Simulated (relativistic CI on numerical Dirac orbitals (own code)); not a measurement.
Inner-shell lines of Fl⁹⁷⁺

Calculated at this level of theory: Dirac-Coulomb-Breit CI, KLI orbitals optimised for each configuration, a model potential for QED, valence Slater integrals scaled by 0.85 (own radial code, finite nucleus).

Configurations in the expansion (outside the closed core 2s2 2p6): 1s2.3s2.3p5, 1s.3s2.3p6, 1s.3s2.3p5.4p, 1s.3s.3p6.4p, 1s2.3s.3p6. Levels of other configurations are missing.

The table holds the strongest lines. The upper levels have an inner-shell vacancy. Auger decay, open to those above the ionisation limit, is not computed, and radiative decays to configurations outside the model are missing too. Absolute energies can be off by a few tenths of a per cent, and at this charge the scaling can make term splittings too narrow, so close lines can change order. LS names give the leading component, which can be well under half, for lower levels too. Brackets number the levels in order of energy.

```
    λ (Å)                      Upper                    Lower   A (s⁻¹)  gA (s⁻¹)
0.0649522      1s.3s2.3p6 2S_1/2 [4]  1s2.3s2.3p5 2P°_1/2 [2]  1.76e+16  3.53e+16
 0.063858      1s.3s2.3p6 2S_1/2 [4]  1s2.3s2.3p5 2P°_3/2 [1]  3.98e+16  7.96e+16
0.0619016   1s.3s2.3p5.4p 2D_5/2 [5]  1s2.3s2.3p5 2P°_3/2 [1]  3.95e+15  2.37e+16
0.0618995   1s.3s2.3p5.4p 4P_3/2 [6]  1s2.3s2.3p5 2P°_3/2 [1]  3.30e+15  1.32e+16
0.0618961   1s.3s2.3p5.4p 2P_1/2 [7]  1s2.3s2.3p5 2P°_3/2 [1]  4.00e+15  8.00e+15
0.0618928  1s.3s.3p6.4p 4P°_3/2 [19]    1s2.3s.3p6 2S_1/2 [3]  3.95e+15  1.58e+16
0.0618687  1s.3s2.3p5.4p 4D_3/2 [16]  1s2.3s2.3p5 2P°_1/2 [2]  3.95e+15  1.58e+16
0.0618432  1s.3s2.3p5.4p 4D_1/2 [18]  1s2.3s2.3p5 2P°_1/2 [2]  3.35e+15  6.69e+15
0.0614958  1s.3s2.3p5.4p 2P_3/2 [10]  1s2.3s2.3p5 2P°_3/2 [1]  4.77e+15  1.91e+16
0.0614941  1s.3s2.3p5.4p 4P_5/2 [11]  1s2.3s2.3p5 2P°_3/2 [1]  4.04e+15  2.43e+16
0.0614926  1s.3s2.3p5.4p 2P_1/2 [12]  1s2.3s2.3p5 2P°_3/2 [1]  8.15e+15  1.63e+16
  0.06149  1s.3s2.3p5.4p 2D_5/2 [13]  1s2.3s2.3p5 2P°_3/2 [1]  6.62e+15  3.97e+16
0.0614881  1s.3s2.3p5.4p 2P_3/2 [14]  1s2.3s2.3p5 2P°_3/2 [1]  5.94e+15  2.37e+16
0.0614846  1s.3s.3p6.4p 2P°_3/2 [27]    1s2.3s.3p6 2S_1/2 [3]  6.67e+15  2.67e+16
0.0614828  1s.3s.3p6.4p 2P°_1/2 [28]    1s2.3s.3p6 2S_1/2 [3]  1.07e+16  2.14e+16
 0.061481  1s.3s2.3p5.4p 2S_1/2 [15]  1s2.3s2.3p5 2P°_3/2 [1]  2.66e+15  5.33e+15
 0.061461  1s.3s2.3p5.4p 2D_3/2 [23]  1s2.3s2.3p5 2P°_1/2 [2]  5.95e+15  2.38e+16
0.0614602  1s.3s2.3p5.4p 2P_1/2 [24]  1s2.3s2.3p5 2P°_1/2 [2]  1.07e+16  2.14e+16
0.0614536  1s.3s.3p6.4p 2P°_3/2 [29]    1s2.3s.3p6 2S_1/2 [3]  4.03e+15  1.61e+16
0.0614408  1s.3s2.3p5.4p 2D_3/2 [25]  1s2.3s2.3p5 2P°_1/2 [2]  4.73e+15  1.89e+16
```

The run behind this took 0.19 s (wall time) on one thread (processor not recorded).
